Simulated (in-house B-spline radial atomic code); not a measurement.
Ionising the protactinium ion Pa²⁺ with different functionals

Computed with a B-spline radial code for spherical atoms: scalar-relativistic (spin-free X2C) Hamiltonian, Fermi nucleus of rms radius 5.69952 fm, spin-polarised at highest spin, spherical fractional occupations for the functionals, the average over the highest-spin determinants for Hartree-Fock. The ionisation energy is the difference of two self-consistent energies, [Rn] 5f2 6d1 → [Rn] 5f2, without Breit or QED terms; ε is the level of the shell that loses the electron (its least bound occupied spin orbital). There is no spin-orbit coupling in this Hamiltonian.

Hybrids are left out here: with spherical fractional occupations of an open shell their exact exchange keeps a self-interaction that integer-occupation calculations don't have.

```
           method          rung  ΔSCF (eV)  -ε(6d) (eV)
     Hartree-Fock  Hartree-Fock      17.24        17.50
         LDA VWN5           LDA          ?            ?
         LDA PW92           LDA      18.37        14.58
LDA exchange-only           LDA      17.37        13.69
              PBE           GGA          ?            ?
           PBEsol           GGA      18.20        14.43
             BLYP           GGA      18.10        14.27
             RPBE           GGA      18.15        14.35
             PW91           GGA      18.27        14.48
             BP86           GGA      18.26        14.52
             AM05           GGA      18.13        14.38
             OLYP           GGA      18.04        14.18
             TPSS      meta-GGA      18.03        14.25
             SCAN      meta-GGA      18.10        14.40
           r2SCAN      meta-GGA      17.87        14.21
          revTPSS      meta-GGA      17.98        14.22
```

(1) What does PBE give?

(2) What does LDA VWN5 give?

(3) How do they compare with the NIST value?

## Answers

(1) ΔSCF 18.22 eV, and -ε(6d) = 14.43 eV.

(2) ΔSCF 18.38 eV, and -ε(6d) = 14.59 eV.

(3) NIST lists 18.6 eV ± 0.4 (semi-empirical, ground level to ground level). Errors run from -1.36 to -0.22 eV; LDA VWN5 is closest (-0.22 eV), though others lie within the uncertainty of it, and part of that can be cancellation, since the calculations leave out spin-orbit coupling, Breit-QED terms, multiplet and fine-structure energies. Hartree-Fock also lacks correlation.

Time and hardware: 16 timed runs behind this took 0.39 to 0.71 s of wall time each (median 0.43 s), on one thread (processor not recorded).
